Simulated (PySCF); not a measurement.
These 4 structures share the formula C3H3IO. Theory: PySCF 2.14.0, PBE0-D3(BJ)/def2-SVP geometry optimisation, gas phase, def2 core potentials past Kr. Energies are electronic, without zero-point or thermal terms, for one conformer each. No frequencies were run at this level. Point groups hold within 0.08 Å.

**Question.** Order them by energy at this level, lowest first, and give relative energies in kcal/mol.
A. `[O:1]=[CH:2]/[CH:3]=[CH:4]\[I:5]` with O1–C2–C3–C4 -179°
B. `[O:1]=[C:2]=[CH:3][CH2:4][I:5]` with C2–C3–C4–I5 99°
C. `CC(I)=C=O`
D. `[CH2:1]=[CH:2][C:3](=[O:4])[I:5]` with C1–C2–C3–O4 1°

**Answer.** D (0.0), B (5.4), C (8.3), A (10.6).

Neighbours under 2.5 kcal/mol apart (CC(I)=C=O and O=C/C=C\I) can change places with a better method, another conformer or zero-point energy.

| SMILES | E (Eh) | E rel (kcal/mol) | dipole (D) | point group | A, B, C (MHz) |
| --- | --- | --- | --- | --- | --- |
| C=CC(=O)I | -488.67935 | 0.0 | 3.21 | Cs | 8496, 1296, 1124 |
| O=C=CCI | -488.67081 | 5.4 | 1.90 | C1 | 10747, 942.5, 897.2 |
| CC(I)=C=O | -488.66617 | 8.3 | 1.65 | Cs | 4980, 1582, 1210 |
| O=C/C=C\I | -488.66252 | 10.6 | 2.64 | Cs | 10422, 1066, 966.8 |

Run times: 4 timed runs behind this (PBE0-D3(BJ)/def2-SVP geometry optimisation; inputs of 8 atoms) took 21 s to 1.9 min of wall time each, on one thread of various Arm Neoverse and Intel Xeon processors. The hosts were shared with other jobs.
